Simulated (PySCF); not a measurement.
C7H9F.
Atom-mapped SMILES: `[CH3:1][C:2]1=[C:3]([F:4])[C@@H:5]2[CH2:6][C@@H:7]2[CH2:8]1`

Structure used (GFN2-xTB), in Å, numbered top down from 1:
```
atom  x, y, z in Å
C1     2.303    0.111    0.587
C2     0.902    0.131    0.082
C3     0.116    1.186   -0.112
F4     0.464    2.473    0.090
C5    -1.246    0.842   -0.575
C6    -2.027   -0.007    0.395
C7    -1.223   -0.663   -0.683
C8     0.172   -1.132   -0.302
H9     2.962   -0.367   -0.138
H10    2.653    1.124    0.770
H11    2.363   -0.456    1.516
H12   -1.755    1.504   -1.258
H13   -1.674   -0.070    1.413
H14   -3.102   -0.014    0.298
H15   -1.735   -1.186   -1.477
H16    0.670   -1.620   -1.144
H17    0.151   -1.845    0.526
```

NICS is the negative of the GIAO shielding at a point without a nucleus: at the ring centre (0) and 1 Å above and below it (1); zz is the component along the ring normal. Level: GIAO PBE0/pcSseg-1 (PySCF, non-relativistic, gas phase) on the GFN2-xTB geometry, one conformer.

Rings: 1. C2–C3–C5–C7–C8; 2. C5–C6–C7.

| set | NICS(0) | NICS(1), two faces | NICS(1)zz, two faces |
| --- | --- | --- | --- |
| P | -7.9 | -2.1 / -6.0 | -0.6 / -1.4 |
| Q | -42.6 | -9.2 / -7.8 | -24.5 / -21.9 |

Which set (ppm) belongs to which ring?

P = 1, Q = 2.
- 1 (5-membered carbocycle; formal bonds 1 double, 4 single): mean NICS(1)zz -1.0 ppm, near zero. C5, C7, C8 have four or more neighbours, so the value isn't read as a sign of a π ring current.
- 2 (3-membered carbocycle; formal bonds all single): mean NICS(1)zz -23.2 ppm, shielded. C5, C6, C7 have four or more neighbours, so the value isn't read as a sign of a π ring current.

How do the rings differ in shape?

```json
{"ring": "1", "bond lengths (Å)": "1.330, 1.478, 1.509, 1.520, 1.510", "rms pucker (Å)": "0.01", "HOMA": "–", "nearest outside atom to a NICS(1) probe (Å)": "hydrogen 1.36"}
{"ring": "2", "bond lengths (Å)": "1.507, 1.496, 1.509", "rms pucker (Å)": "0.00", "HOMA": "–", "nearest outside atom to a NICS(1) probe (Å)": "hydrogen 1.45"}
```

The PBE0/pcSseg-1 NMR shielding run behind this (17 atoms in its input) took 24 s of wall time on one thread of Arm Neoverse V1, with a peak memory of 0.87 GiB. The host was shared with other jobs, which can slow a run.
